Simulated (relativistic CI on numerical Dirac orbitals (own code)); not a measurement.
Radial Dirac CI calculation of Ag35+.

Command:

```sh
python run_levels.py task.json out
```

Input:

```
atom Ag  Z=47  charge=35  electrons=12
nucleus A=107  rms_radius_fm=4.5454
hamiltonian dirac-coulomb  breit=on  qed=on  c_scale=1
orbitals kli  potential=per-configuration
slater_scale 1
correlation none
mixing on
grid step=0.0125 r_max=3.4
scf mixing=0.4 start=green max_iterations=20 tolerance=2e-08 node_fill=0.05
configurations
  [Ne] 3s2
end
```

Output:

```
SCF 1: [Ne] 3s2
 iter      energy (Ha)   residual   last orbital (Ha)
    1     -4280.180720   3.79e+00   -105.06867
    2     -4293.002691   2.23e+00    -96.08978
    3     -4299.719815   5.96e-02    -84.54519
    4     -4299.723508   2.37e-02    -84.48485
    5     -4299.725600   4.47e-04    -84.38751
    6     -4299.725581   1.79e-05    -84.38893
    7     -4299.725582   1.30e-06    -84.38884
    8     -4299.725582   7.64e-09    -84.38883
orbital energies (Ha): 1s -1007.4373  2s -210.3652  2p1/2 -201.6875  2p3/2 -195.0073  3s -84.3888
configuration averages (Ha): Dirac-Coulomb, Breit, QED
  3s2                          -4299.725582    3.061556    2.392860
levels: no., configuration, term, J, E (cm-1), weight
   1 3s2                    1S   0                0.0  1.00
lowest total energy -4294.271165 Ha
end: converged
```

Against the reference input this run has: iteration limit 20. The reference run ends at -4294.271165 Ha with Breit and QED terms. The change (iteration limit 20) leaves the energy and the levels as they were.
